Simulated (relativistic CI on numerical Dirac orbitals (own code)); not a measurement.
What each ingredient does to the levels of Bh97+

Base calculation: Dirac-Coulomb-Breit CI, KLI orbitals optimised for each configuration, a model potential for QED, unscaled Slater integrals.

CI space (outside the closed core 1s2): 2s2 2p6, 2s2 2p5 3s, 2s2 2p5 3p, 2s2 2p5 3d, 2s 2p6 3s, 2s 2p6 3p, 2s2 2p5 4s, 2s2 2p5 4p, 2s 2p6 3d, 2s2 2p5 4d, 2s2 2p4 3s2, 2s2 2p5 4f, 2s2 2p4 3s 3p, 2s2 2p5 5s, 2s2 2p4 3s 3d, 2s2 2p5 5p, 2s2 2p4 3p2, 2s2 2p5 5d, 2s2 2p5 5f, 2s2 2p5 5g, 2s2 2p4 3p 3d, 2s2 2p4 3d2, 2s 2p5 3s2, 2s 2p6 4s, 2s 2p6 4p, 2s 2p5 3s 3p, 2s 2p6 4d, 2s 2p6 4f, 2s 2p5 3s 3d, 2s 2p5 3p2, 2s 2p5 3p 3d, 2s 2p6 5s, 2s 2p6 5p, 2s 2p6 5d, 2s 2p6 5f, 2s 2p6 5g. Levels of other configurations are missing.

Variants: (1) valence Slater integrals scaled by 0.9. Shifts of the energy above 2s2 2p6 1S_0, in eV, for the lowest level and the first level of each name with at least 55 % of one term (blank where a level changes its place among those of its configuration and J or its character, or is not in the variant):

```
           Level     Base   Δ(1)
    2s2 2p6 1S_0      0.0    0.0
2s2 2p5 3s 3P°_2  16923.6   +0.3
2s2 2p5 3s 1P°_1  16939.2   -1.1
 2s2 2p5 3p 3D_3  19607.3   +0.3
 2s2 2p5 3p 1P_1  19609.6   +0.3
 2s2 2p5 3p 3P_2  19631.3   -1.5
 2s2 2p5 3p 1S_0  19730.8  -10.8
2s2 2p5 3d 3P°_0  19864.9   +2.3
2s2 2p5 3d 3P°_1  19878.0    0.0
2s2 2p5 3d 3F°_4  20335.0   +1.2
2s2 2p5 3d 3D°_3  20364.6   -1.1
2s2 2p5 3d 1P°_1  20405.4   -5.7
2s2 2p5 4s 3P°_2  25421.4   -0.2
2s2 2p5 4s 1P°_1  25425.7   -0.6
```

At this charge energies of transitions that change n are usually good to better than 1 %, and those within a shell (Δn = 0) to a few per cent.

Ionisation energy from the two ground configurations alone: base 35192.6 eV. The NIST ASD value (theoretical) is 35200 eV.

LS names give the leading component of a level, which can be under half, so a name can repeat, a term be missing and a line seem to break the LS rules.

Of two timed runs behind this, the shorter needed 2.9 s of wall time and the longer 3 s, on one thread (processor not recorded).
